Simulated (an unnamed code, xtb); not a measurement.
One start relaxed at several levels (xtb for GFN2-xTB, else the unnamed code in def2-TZVP; the unnamed code runs unrestricted): Ti(OH)3 (intended: SMILES [OH][Ti]([OH])[OH]), bond O2-H3 stretched by 1.4 A.

```xyz
7

Ti     0.2532     0.0653     0.1750
O      0.1153     0.5445    -1.4571
H     -1.0339     0.9426    -3.4786
O      1.4796     0.6320     1.2558
H      1.7088     0.4257     2.1666
O     -0.8806    -1.0527     0.8178
H     -1.6428    -1.5576     0.5203
```
Charge 0, spin multiplicity 2.

Bonds are judged by distance (1.2 times the sum of covalent radii, 1.32 for bridging hydrogen, 1.5 where pieces are held stiffly; atoms across a flat four-ring of two O, N, S or halogen bridges, and doubly bridged s-block atoms, are not joined).

The multiplicity alone is fixed; the levels may sit in different spatial states.

| level | first stationary point | lowering from it (kcal/mol) | final structure | point group | O–Ti bonds (Å) | O–H bonds (Å) | lowest mode (cm⁻¹) | rough cost (core-s, shared machine) |
|---|---|---|---|---|---|---|---|---|
| GFN2-xTB | minimum | 0.0 | same bonds | C3h | 1.724 to 1.726 | 0.962 | 89 | - |
| PBE | very flat minimum (lowest mode 8i cm⁻¹; its symmetry is not resolved) | 0.0 | separated H2O3Ti + H (closest contact O···H 3.4 Å) | C1 | 1.630 to 1.855 | 0.970 | 8i | 200 |
| B3LYP (VWN5) | very flat minimum (lowest mode 11 cm⁻¹; its symmetry is not resolved) | 0.0 | … | … | … | … | 11 | 300 |

Task: Estimate the withheld B3LYP (VWN5) entries.

Result: 
- B3LYP (VWN5), final structure: complex of H2O3Ti + H (closest contact O···H 2.9 Å)
- B3LYP (VWN5), point group: Cs
- B3LYP (VWN5), O–Ti bonds (Å): 1.619 to 1.844
- B3LYP (VWN5), O–H bonds (Å): 0.960 to 0.961

The multiplicity was held at 2; other spin states were not compared, and one may lie lower.
GFN2-xTB: This xTB method has no spin polarisation; the multiplicity only sets the occupations.
PBE: Another start of this set ends 57.9 kcal/mol lower at this level (the intended structure, SMILES [OH][Ti]([OH])[OH]; C3h).
PBE, B3LYP (VWN5): At the end point <S²> = 0.75.
PBE, B3LYP (VWN5): Which piece holds the spin is not read from the run.
PBE, B3LYP (VWN5): Distances between the pieces and their soft modes are only loosely converged.
B3LYP (VWN5): Another start of this set ends 70.0 kcal/mol lower at this level (the intended structure, SMILES [OH][Ti]([OH])[OH]; C3h).
